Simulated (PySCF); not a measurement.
Removing the step error of a finite difference

System: C$_{3}$H$_{7}$O$_{3}$ (SMILES COC(=[OH+])OC), charge +1, singlet, at a GFN2-xTB geometry, atoms displaced at random by about 0.03 Å a coordinate. Level: PBE0/6-31G, gradient run with PySCF. Sums are taken with unrounded values, so a last digit can differ.

Central differences of the energy along z of atom 4 gave a gradient component of -0.011292 Eh/bohr at step 0.05 and -0.011325 Eh/bohr at step 0.2 (atomic units).

### Question
Extrapolate to zero step.

### Answer
The leading error of a symmetric difference goes as h², so A(h) = A0 + c h². Then c = (-0.011325 - (-0.011292))/(0.2² - 0.05²) = -0.000872 (atomic units) and A0 = -0.011292 - c × 0.05² = -0.011290 Eh/bohr. The analytic value from the same program and level (with grid response) is -0.011290 Eh/bohr: the smaller step missed it by -0.000002, the extrapolation by 0.000000.
